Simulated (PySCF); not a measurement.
# La(Cp)(COT) at several levels of theory

Computed with PySCF 2.14.0 (density fitting, no spin-orbit coupling) at the geometry relaxed with TPSS:

```xyz
27
La(Cp)(COT) (singlet)
La    0.0002    0.0000    0.0872
C     1.2130    0.0000    2.6727
C     0.3749    1.1535    2.6722
C    -0.9809    0.7128    2.6716
C    -0.9809   -0.7128    2.6716
C     0.3749   -1.1535    2.6722
H     2.3062    0.0000    2.7110
H     0.7126    2.1932    2.7104
H    -1.8655    1.3553    2.7087
H    -1.8655   -1.3553    2.7087
H     0.7126   -2.1932    2.7104
C     1.8626    0.0000   -1.9141
C     1.3171   -1.3172   -1.9140
C    -0.0001   -1.8627   -1.9140
C    -1.3173   -1.3172   -1.9137
C    -1.8627    0.0000   -1.9139
C    -1.3173    1.3172   -1.9137
C    -0.0001    1.8627   -1.9140
C     1.3171    1.3172   -1.9140
H     2.9580    0.0000   -1.8600
H     2.0917   -2.0918   -1.8600
H    -0.0001   -2.9581   -1.8598
H    -2.0919   -2.0918   -1.8597
H    -2.9581    0.0000   -1.8597
H    -2.0919    2.0918   -1.8597
H    -0.0001    2.9581   -1.8598
H     2.0917    2.0918   -1.8600
```

```csv
level,basis,state,HOMO (eV),gap (eV),charge on La1 (e),population of f-type functions on La1 (polarisation alone where 4f lies in the core),dipole about the centre of mass (D),largest force component (eV/Å)
TPSS,"La lcecp-1-SVP with ECP46, C def2-SVP, H def2-SVP",singlet,-4.78,3.23,0.71,0.06,1.22,0.01
M06-L,the same,singlet,-4.92,3.40,0.96,0.05,1.34,0.41
```

In the lcecp rows the 4f levels are missing from HOMO and gap, and the state counts the valence alone.

Charges are Mulliken's, which hang on the basis. The relaxation used the grid (50, 194), these runs (75, 302) or, all-electron (x2c bases, spin-free X2C Hamiltonian), (99, 590).

**Question.** A further run in the first row's basis gives HOMO (eV) -5.64, gap (eV) 4.67, charge on La1 (e) 0.83, population of f-type functions on La1 (polarisation alone where 4f lies in the core) 0.06, dipole about the centre of mass (D) 1.33, largest force component (eV/Å) 0.39. Which level was it?
A. PBE
B. PBE0
C. B3LYP

**Answer.** B. The others give HOMO -5.42 eV (B3LYP); -4.83 eV (PBE).

In the first row's basis the gap widens with exact exchange: 3.1 to 3.4 eV for PBE, TPSS, M06-L (none); 4.3 to 4.7 eV for B3LYP, PBE0 (a fixed share).

No frequency check is given that shows the relaxed geometry to be a minimum.

Timing: 5 timed runs behind this (inputs of 27 atoms) took 20 to 30 s of wall time each (median 23 s), on 8 threads of Intel Xeon 6975P-C (Granite Rapids). The hosts were shared with other jobs, which can slow a run.
